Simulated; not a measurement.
All-electron atom: O4+ in [He] 2s2. Calculated with a radial shooting solver on a logarithmic mesh with Libxc functionals: non-relativistic Kohn-Sham, r2SCAN, spin-polarised, spherical densities, point nucleus; meta-GGA in the generalised Kohn-Sham scheme.

Local quantities along the radius. ELF = 1/(1 + alpha^2) is the electron localisation function; alpha = (tau - tau_W)/tau_unif compares the Pauli kinetic energy density with that of the uniform gas (summed over spins).

```
   r/bohr * ELF (the largest magnitude, 1, reaches the edge; | marks zero)
 0.006275 |                                                      *
 0.007665 |                                                      *
 0.009287 |                                                      *
  0.01134 |                                                      *
  0.01385 |                                                      *
  0.01679 |                                                      *
   0.0205 |                                                      *
  0.02504 |                                                      *
  0.03059 |                                                      *
  0.03706 |                                                      *
  0.04527 |                                                      *
  0.05529 |                                                      *
    0.067 |                                                      *
  0.08183 |                                                      *
  0.09995 |                                                      *
   0.1211 |                                                      *
   0.1479 |                                                      *
   0.1807 |                                                      *
   0.2207 |                                                     *
   0.2674 |                                            *
   0.3266 |           *
   0.3989 | *
   0.4833 |  *
   0.5903 |                        *
    0.721 |                                                    *
   0.8736 |                                                      *
    1.067 |                                                      *
    1.303 |                                                      *
    1.592 |                                                      *
    1.929 |                                                      *
    2.356 |                                                      *
    2.877 |                                                      *
```

On this mesh the ELF has minima near r = 0.44 bohr, which separate the shells.

Timing: the calculation behind this needed 0.05 s of wall time on one thread of Arm Neoverse V2. The host was shared with other jobs.
